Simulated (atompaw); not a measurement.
## Dy: variants of one PAW (atompaw) potential

Base potential:

atompaw 4.2.0.5 input, output lines left out:

```
Dy 66
GGA-PBE scalarrelativistic loggrid 2001 logderivrange -6 5 276
6 6 5 4 0 0
6 1 0
5 2 0
4 3 10
0 0 0
c
c
c
c
v
v
c
c
c
v
v
c
c
v
v
3
3.00 2.90 2.90 2.15
n
n
y
1.05
n
y
0.55
n
custom rrkj vanderbiltortho besselshape
4 0 troulliermartins
2.00
3.00
2.00
2.30
3.00
3.00
1.50
1.50
```

Cutoffs, loose and tight: the cutoffs (Ry, on a coarse ladder) from which the occupation-weighted sum of valence levels, in a spherical-Bessel basis at the reference potential, stays within 10 and 1 mRy of its value at 400 Ry. They see the waves, projectors and local potential, not the compensation charge or the core. A dash means not determined.

A true bound ghost makes a file unfit for plane-wave use even where its test errors are small: the radial tests pick states by their node count and pass the ghost by.

```tsv
change	outcome	cutoff, loose	cutoff, tight	bound ghosts
base	generated	80 Ry	120 Ry	none
core [Kr] 4d10 5s2, valence charge 18; reference 4f9 5p6 5d1 6s2 6p0; waves now 6s (bound): rc 3.00 bohr; 6s channel at 0.3 Ry: rc 3.00 bohr; 5p (bound): rc 1.65 bohr; 6p (bound): rc 3.00 bohr; 5d (bound): rc 3.00 bohr; 5d channel at 0.4 Ry: rc 3.00 bohr; 4f (bound): rc 1.25 bohr; 4f channel at 3.1 Ry: rc 1.25 bohr; local potential troulliermartins scheme with l = 4 at 0 Ry, radius 2.50 bohr; core correction smooth core density matched at 2.40 bohr; augmentation besselshape compensation charge, radius 2.80 bohr; PAW radius 3.00 bohr; waves and projectors: custom rrkj vanderbiltortho	generated	120 Ry	200 Ry	s
core correction smooth core density matched at 1.66 bohr	generated	80 Ry	120 Ry	none
reference 4f10 5s2 5p6 5d0 6s0.5 6p0	failed: atompaw: The overlap operator has at least one negative eigenvalue!	–	–	–
local potential troulliermartins scheme with l = 4 at 0 Ry, radius 2.60 bohr	failed: atompaw: The overlap operator has at least one negative eigenvalue!	–	–	–
augmentation besselshape compensation charge, radius 1.40 bohr; PAW radius 3.00 bohr; waves and projectors: custom rrkj vanderbiltortho	generated	80 Ry	120 Ry	none
all radii scaled by about 0.87 (s 1.74, p 1.74, d 2.60, f 1.30 bohr); local potential troulliermartins scheme with l = 4 at 0 Ry, radius 2.52 bohr; augmentation besselshape compensation charge, radius 2.52 bohr; PAW radius 2.60 bohr; waves and projectors: custom rrkj vanderbiltortho; core correction smooth core density matched at 1.88 bohr	failed: atompaw: The overlap operator has at least one negative eigenvalue!	–	–	–
local potential bessel scheme, radius 2.90 bohr	generated	80 Ry	120 Ry	none
wave 6s (bound): rc 3.00 bohr becomes 6s (bound): rc 2.02 bohr	generated	80 Ry	120 Ry	none
wave 6p (bound): rc 2.30 bohr becomes 6p (bound): rc 1.54 bohr	failed: atompaw: The overlap operator has at least one negative eigenvalue!	–	–	–
```

Task: What comes out with this change to the base: wave 4f channel at 0.55 Ry: rc 1.50 bohr becomes 4f channel at 0.69 Ry: rc 1.50 bohr?

Result: outcome: generated; cutoff, loose: 70 Ry; cutoff, tight: 120 Ry; bound ghosts: none.

Task: What comes out with this change to the base: augmentation besselshape compensation charge, radius 2.90 bohr; PAW radius 3.00 bohr; waves and projectors: custom polynom2 7 10 vanderbiltortho?

Result: outcome: generated; cutoff, loose: over 300 Ry; cutoff, tight: over 300 Ry; bound ghosts: none.

Cost: 12 timed runs behind this (4 unconverged or failed) lasted 11 to 66 s of wall time each (median 61 s), on one thread (processor not recorded).
